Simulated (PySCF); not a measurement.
The vertical singlet excitations below were computed for one of the candidates. Method: TDDFT CAM-B3LYP/def2-SVPD, vertical, gas phase, core orbitals frozen in the response in PySCF 2.14.0, density-fitted response routines. Geometries: PBE0-D3(BJ)/def2-SVP, one conformer each.

| state | λ (nm) | f |
| --- | --- | --- |
| S1 | 224.9 | 0.0044 |
| S2 | 206.9 | 0.0057 |
| S3 | 204.5 | 0.013 |
| S4 | 198.2 | 0.0041 |
| S5 | 189.1 | 0.015 |
| S6 | 180.7 | 0.040 |
| S7 | 178.6 | 0.041 |
| S8 | 174.1 | 0.0029 |
| S9 | 172.9 | 0.030 |
| S10 | 169.4 | 0.024 |

Task: Which candidate is it?
A. `O=C=N[SiH2]N=C=O`
B. `C[Si](N)(C[SiH3])N`
C. `NC[SiH]1NCCN1`

Result: C. Its S1, at 5.51 eV, is the lowest among the candidates; the nearest of the others has S1 at 6.45 eV. S1 is HOMO→LUMO (62%), HOMO→LUMO+1 (28%). Löwdin shares by element: HOMO nitrogen 43% or more, carbon 18% or more, silicon 11% (atoms not listed hold the other 29%); LUMO hydrogen 25% or more, silicon 19%, nitrogen 8% or more (atoms not listed hold the other 48%). At the same level the other candidates give, for their lowest levels:
- `[H][Si]([H])(N=C=O)N=C=O`: 174 nm (f 0.000); 173 nm (f 0.004); 166 nm (f 0.003); 166 nm (f 0.008); 166 nm (f 0.001); T1 6.60 eV; HOMO -10.17, LUMO 0.56 eV
- `C[Si](N)(N)C[SiH3]`: 192 nm (f 0.061); 187 nm (f 0.046); 166 nm (f 0.002); 163 nm (f 0.013); 157 nm (f 0.020); T1 6.15 eV; HOMO -8.45, LUMO 0.94 eV
Triplets come from the Tamm–Dancoff approximation.

Without π bonds the low states are Rydberg-like; a valence basis with one diffuse set may place them up to an eV too high.

Cost: 3 timed runs behind this (TDDFT CAM-B3LYP/def2-SVPD; inputs of 9 to 18 atoms) took 26 s to 5.3 min of wall time each, on one thread of Arm Neoverse V1 or Intel Xeon Platinum 8488C (where recorded). Some hosts were shared with other jobs, which can slow a run.
